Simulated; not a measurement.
Rf2+, configuration [Rn] 5f14 7s1 7p(1/2: 1, 3/2: 0) (not the ground configuration). Calculated with a radial shooting solver on a logarithmic mesh with Libxc functionals: Dirac Kohn-Sham, relativistic LDA (MacDonald-Vosko exchange, VWN5 correlation), spin-unpolarised, spherical densities, finite nucleus; Fermi nuclear charge, rms radius 5.95 fm (estimated from 0.836 A^(1/3) + 0.57 fm).

Normalised radial functions P(r) = r R(r) (large component), r in bohr:

r,6p1/2,6p3/2,5f5/2
0.00205,0.0435,0.0071,0.0000
0.002823,0.0574,0.0123,0.0000
0.003888,0.0762,0.0210,0.0000
0.005355,0.1010,0.0350,0.0000
0.007374,0.1321,0.0566,0.0001
0.01024,0.1686,0.0885,0.0004
0.0141,0.2009,0.1278,0.0013
0.01941,0.2131,0.1671,0.0037
0.02673,0.1780,0.1852,0.0103
0.03682,0.0683,0.1485,0.0276
0.0507,-0.1102,0.0287,0.0689
0.06982,-0.2698,-0.1477,0.1554
0.09693,-0.2384,-0.2511,0.3099
0.1335,0.0666,-0.1082,0.5022
0.1838,0.3816,0.2206,0.6194
0.2531,0.2311,0.3278,0.4691
0.3486,-0.3486,-0.0651,-0.0433
0.4801,-0.5453,-0.4894,-0.7101
0.6665,0.1287,-0.2221,-1.1143
0.9178,0.9067,0.5228,-1.0395
1.264,1.0246,0.9538,-0.6966
1.741,0.6205,0.7976,-0.3528
2.397,0.2182,0.3939,-0.1326
3.301,0.0413,0.1127,-0.0342
4.582,0.0033,0.0153,-0.0049
6.311,0.0001,0.0009,-0.0003
8.69,0.0000,0.0000,0.0000
11.97,0.0000,0.0000,0.0000

6p1/2: eigenvalue -69.223 eV, 4 radial nodes at r = 0.0420, 0.126, 0.290, 0.636 bohr, <r> = 1.26 bohr, 90 % of the charge inside 1.81 bohr. 6p3/2: eigenvalue -48.608 eV, 4 radial nodes at r = 0.0536, 0.149, 0.335, 0.737 bohr, <r> = 1.52 bohr, 90 % of the charge inside 2.19 bohr. 5f5/2: eigenvalue -39.124 eV, 1 radial node at r = 0.341 bohr, <r> = 0.923 bohr, 90 % of the charge inside 1.45 bohr.

The run behind this needed 0.44 s of wall time on one thread (processor not recorded).
